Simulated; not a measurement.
Strength of the C–B bond: C3H5BF2 → C3H5 + BF2

Species: C3H5BF2 `C=CCB(F)F`, singlet; C3H5 `[CH2]C=C`, doublet; BF2 `F[B]F`, doublet. 

Shapes, held fixed at every level: PBE0-D4/def2-TZVP. Flexible molecules stand in one conformer, not always the lowest. Programs: an electronic-structure code. The zero-point and thermal change to 298 K, harmonic and unscaled (PBE0-D4/def2-TZVP), is -14.7 kJ/mol.

```csv
level,kind,ΔH(298 K) (kJ/mol),core time (sum over the molecules)
HF/def2-SVP,Hartree–Fock,+275.3,–
HF/def2-TZVPP,Hartree–Fock,+258.9,–
SPW92/def2-TZVPP,LDA,+424.3,6.9 s
r2SCAN-D4/def2-TZVPP,meta-GGA,+346.4,23 s
BHLYP-D4/def2-TZVPP,global hybrid,+362.4,14 s
wB97X-V/def2-TZVPP,range-separated hybrid,+388.5,34 s
B2PLYP/def2-TZVPP,double hybrid,+369.0,21 s
```

B2PLYP/def2-TZVPP gives ΔH(298 K) = +369.0 kJ/mol; the levels span +258.9 to +424.3. The median of the levels is +362.4. Hartree–Fock misses the correlation of the pair that is broken and comes out low. No measured value is set beside it here. Spin contamination: C3H5 (⟨S²⟩ up to 0.95). Open shells run unrestricted unless RO is named. Core time is wall time times threads, on shared x86 and Arm servers, and rough.

Cost: 24 timed runs behind this (inputs of 3 to 11 atoms) needed 0.75 to 83 s of wall time each (median 3.1 s), on 2 to 4 threads of AMD EPYC 9R45 (where recorded). Some hosts were shared with other jobs. The program was a development build.
